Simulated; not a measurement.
C2H3, charge +1, singlet, geometry from GFN2-xTB (a state made from the parent by changing its charge); MP2/def2-SVP.

Input for the program:
Input:
```yaml
crystal:
  periodic: [false, false, false]
  atoms:
    - {symbol: C, position_ang: [0.67175105, -0.09177650, 0.01549365]}
    - {symbol: C, position_ang: [-0.55011152, 0.07515777, -0.01268809]}
    - {symbol: H, position_ang: [1.73358218, -0.23684682, 0.03998434]}
    - {symbol: H, position_ang: [-1.11487650, 1.01897035, -0.05483287]}
    - {symbol: H, position_ang: [-1.34854289, -0.68241113, -0.00198485]}
basis:
  gaussian:
    orbitals: def2-SVP
total_charge: 1
magnetization: {spin_polarized: false}
correlation: {method: mp2}
```

Predict the main parts of the log of this run.


```
Functional definition: HF
445 factors; integrals over basis functions are off by at most 1.6e-3 eV
mean field evaluation 1: about -2093.2540 eV, gradient 2.9e1 eV
mean field evaluation 2: about -2093.2583 eV, gradient 2.9e1 eV
mean field evaluation 4: about -2095.7182 eV, gradient 3.1e0 eV
mean field evaluation 8: about -2095.8060 eV, gradient 1.0e-1 eV
mean field -2095.80601152 eV, -77.0194503349 hartree, gradient 1.4e-6 eV, S^2 0.000000; 0 other end points of the search recorded, 0 dependent functions left out
2 core orbitals not correlated
reference -2095.80601152 eV, -77.0194503349 hartree; 5, 5 occupied and 36, 36 virtual orbitals, 445 factors
second order -6.31460141 eV of doubles, -0.00000000 eV of singles
Total energy: -2102.12061293 eV, -77.2515076565 hartree
```
